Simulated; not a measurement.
Starting geometry of a relaxation: [Si4]+, start arrangement: linear chain.

```xyz
4

Si     0.0000     0.0000    -3.2741
Si     0.0000     0.0000    -1.0914
Si     0.0000     0.0000     1.0914
Si     0.0000     0.0000     3.2741
```
Charge +1, spin multiplicity 2.

Task: Does this structure survive relaxation with PBE-D3(BJ)/def2-TZVP, unrestricted, and what comes out?

Result: After 4 energy evaluations the energy has fallen by 0.083 eV and the network of the start is kept, and the end is a linear chain Si–Si–Si–Si. The end point (D∞h): saddle of order 2 or more (67i, 56i, 19i cm⁻¹; values under 40i may be noise). The lowest imaginary mode moves mainly Si2, Si3. The symmetry of the start probably held the run here.
Followed downhill from there, the structure relaxes by a further 2.19 eV and now the atoms rearrange to a network that is planar, 5 bonds (2 Si with 2 neighbours, 2 Si with 3 neighbours). Newly counted as bonds: Si1–Si3 (4.43 → 2.38 Å), Si2–Si4 (4.43 → 2.38 Å). The end point (D2h): minimum.

Final geometry:
```xyz
4

Si    -0.4494     0.0000    -2.0417
Si     1.1172     0.0000    -0.2459
Si    -1.1172     0.0000     0.2459
Si     0.4494     0.0000     2.0417
```

Another start of this set ends 0.380 eV lower at this level (planar, 4 bonds (4 Si with 2 neighbours); D2h). That structure is also a rhombus, with its short diagonal just beyond the bond limit, so the rhombus reached from the chain is only a local minimum, probably of a higher doublet electronic state. At the end point <S²> = 0.76. The multiplicity was held at 2; other spin states were not compared, and one may lie lower. At the first point: This linear structure has bending modes that are not degenerate, as happens for one component of a Π or Δ state; one real determinant describes such a state only in part. At the first point: <S²> is 0.96 against 0.75 for a pure state. Bonds are judged by distance (1.2 times the sum of covalent radii, 1.32 for bridging hydrogen, 1.5 where pieces are held stiffly; atoms across a flat four-ring of two O, N, S or halogen bridges, and doubly bridged s-block atoms, are not joined).
